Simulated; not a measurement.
C₁₅H₂₄N₃O₃V⁺, that is fac-V(acnac)3 with one electron fewer. The state is a doublet with charge 1. Geometry PBE-D4/def2-SVP, that of the neutral triplet; atoms count from 1.

Cartesian coordinates in Å:
```
V -0.208 -0.112 -0.156
O -0.962 1.146 -1.466
C -1.819 2.093 -1.268
C -1.843 3.168 -2.330
C -2.706 2.143 -0.183
C -2.845 1.089 0.772
C -4.062 1.102 1.670
N -1.976 0.092 0.842
H -2.589 3.958 -2.125
H -0.835 3.627 -2.411
H -2.058 2.709 -3.317
H -3.429 2.970 -0.142
H -4.261 2.121 2.057
H -3.943 0.416 2.532
H -4.966 0.791 1.104
H -2.255 -0.650 1.496
O 1.507 -0.201 -1.117
C 2.602 0.455 -0.951
C 3.728 0.082 -1.888
C 2.787 1.461 0.019
C 1.786 1.899 0.921
C 2.104 3.027 1.879
N 0.564 1.361 0.956
H 4.654 0.658 -1.699
H 3.946 -1.002 -1.792
H 3.406 0.246 -2.937
H 3.767 1.956 0.066
H 3.133 3.410 1.749
H 1.989 2.692 2.932
H 1.398 3.873 1.729
H -0.054 1.806 1.648
O -0.852 -1.711 -1.167
C -0.453 -2.927 -1.145
C -0.915 -3.794 -2.295
C 0.331 -3.481 -0.107
C 0.687 -2.770 1.063
C 1.376 -3.511 2.189
N 0.425 -1.472 1.224
H -0.590 -4.846 -2.198
H -2.021 -3.756 -2.366
H -0.524 -3.379 -3.246
H 0.591 -4.546 -0.164
H 1.566 -4.571 1.939
H 0.758 -3.479 3.111
H 2.347 -3.030 2.430
H 0.713 -1.116 2.143
```

Single mean-field runs in def2-TZVP are fitted with def2-universal-jkfit.

Q: Estimate the Mulliken populations of the heavy atoms from the PBE0/def2-TZVP orbitals of the program.

A: 
| atom | charge (e) | spin (α − β) | d electrons |
| --- | --- | --- | --- |
| V1 | 0.52 | 1.33 | 3.19 |
| O2 | -0.34 | -0.04 | – |
| C3 | 0.43 | 0.02 | – |
| C4 | -0.39 | 0.00 | – |
| C5 | -0.39 | -0.05 | – |
| C6 | 0.22 | 0.03 | – |
| C7 | -0.40 | 0.00 | – |
| N8 | -0.31 | -0.08 | – |
| O17 | -0.35 | -0.05 | – |
| C18 | 0.42 | 0.03 | – |
| C19 | -0.39 | 0.00 | – |
| C20 | -0.42 | -0.04 | – |
| C21 | 0.28 | 0.04 | – |
| C22 | -0.42 | 0.00 | – |
| N23 | -0.35 | -0.08 | – |
| O32 | -0.34 | -0.04 | – |
| C33 | 0.40 | 0.02 | – |
| C34 | -0.38 | 0.00 | – |
| C35 | -0.38 | -0.06 | – |
| C36 | 0.28 | 0.03 | – |
| C37 | -0.42 | 0.00 | – |
| N38 | -0.34 | -0.09 | – |
Mulliken values depend strongly on the basis.

Q: Where does the spin sit?

A: Summed by element: V 1.33, O -0.14, C 0.02, N -0.24, H 0.03, of 1 unpaired in all. Largest on single atoms: V1 1.33, N38 -0.09, N8 -0.08.

Q: And the Mayer bond orders between heavy atoms (over 0.3)?

A: V1–O2 0.81 (1.97 Å); V1–N8 0.75 (2.04 Å); V1–O17 0.78 (1.97 Å); V1–N23 0.76 (2.00 Å); V1–O32 0.77 (2.00 Å); V1–N38 0.76 (2.04 Å); O2–C3 1.25 (1.29 Å); C3–C4 0.98 (1.51 Å); C3–C5 1.41 (1.40 Å); C5–C6 1.32 (1.43 Å); C6–C7 0.97 (1.51 Å); C6–N8 1.47 (1.32 Å); O17–C18 1.26 (1.29 Å); C18–C19 0.97 (1.51 Å); C18–C20 1.41 (1.41 Å); C20–C21 1.39 (1.42 Å); C21–C22 0.95 (1.51 Å); C21–N23 1.40 (1.34 Å); O32–C33 1.28 (1.28 Å); C33–C34 0.98 (1.51 Å); C33–C35 1.41 (1.41 Å); C35–C36 1.38 (1.41 Å); C36–C37 0.95 (1.51 Å); C36–N38 1.41 (1.33 Å).
